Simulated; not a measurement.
Reactions of CH₉GaSi₂, SMILES `[SiH3][CH]([SiH3])[GaH2]`.

Computed with an electronic-structure code on PBE0-D4/def2-TZVP structures; ΔE is electronic, products minus reactants. CCSD(T)/CBS is the MP2 limit (def2-TZVPP, def2-QZVPP) plus CCSD(T) − MP2 in def2-TZVPP, frozen cores. This one scheme is used for every species. For Ga, Ge outer-core shells are correlated without core-valence functions, which leaves a few kJ/mol of doubt a bond. Scalar relativity is left out up to krypton. Each species was taken in one conformer, which may not be the lowest. Close contacts that the SMILES don't draw, and that count in the energies: Ga···S 2.58 Å in `[SiH3][CH](S)[GaH2]`.

(1) Order these by ΔE at CCSD(T)/CBS, lowest first. (Estimate.)
A. `[SiH3][CH]([SiH3])[GaH2]` + `BOC(C)C` → `C[CH](C)[GaH2]` + `BOC([SiH3])[SiH3]`
B. `[SiH3][CH]([SiH3])[GaH2]` + `[OH][GeH2][OH]` → `[OH][GeH2][O][SiH3]` + `[SiH3][CH2][GaH2]`
C. `[SiH3][CH]([SiH3])[GaH2]` + H₂S → `[SiH3][CH](S)[GaH2]` + SiH₄
D. `[SiH3][CH]([SiH3])[GaH2]` → `[SiH3]C[SiH2][GaH2]`
E. `[SiH3][CH]([SiH3])[GaH2]` + `[CH3][AlH][SH]` → `[CH3][Al]([SiH3])[SH]` + `[SiH3][CH2][GaH2]`
F. `[SiH3][CH]([SiH3])[GaH2]` + `[NH2][Al]([NH2])[OH]` → `[NH2][Al]([NH2])[O][SiH3]` + `[SiH3][CH2][GaH2]`
G. `[SiH3][CH]([SiH3])[GaH2]` + `BO[SiH2]S` → `BO[SiH2]S[SiH3]` + `[SiH3][CH2][GaH2]`
H. `[SiH3][CH]([SiH3])[GaH2]` + `CS[Si]O` → `CS[Si]O[SiH3]` + `[SiH3][CH2][GaH2]`

Largest T1 diagnostic: 0.014, for `BOC([SiH3])[SiH3]`.

Answers

(1) F (-94.7 kJ/mol), B (-86.4 kJ/mol), H (-73.5 kJ/mol), G (-44.9 kJ/mol), D (-2.0 kJ/mol), E (+9.7 kJ/mol), C (+59.3 kJ/mol), A (+106.0 kJ/mol).

Wall-clock times of runs on species here (3 to 14 atoms): PBE0-D4/def2-TZVPP single point (19 runs), 0.25 to 6 s each; MP2/def2-QZVPP single point (14 runs), 5 to 49 s each; PBE0-D4/def2-TZVP relaxation (19 runs), 0.6 s to 2.4 min each; PBE0-D4/def2-TZVP vibrational analysis (16 runs), 2.9 s to 4.1 min each. They ran on 2 to 4 threads of various AMD EPYC, Arm Neoverse and Intel Xeon processors (where recorded). Some hosts were shared, so the times are rough. The program was a development build.
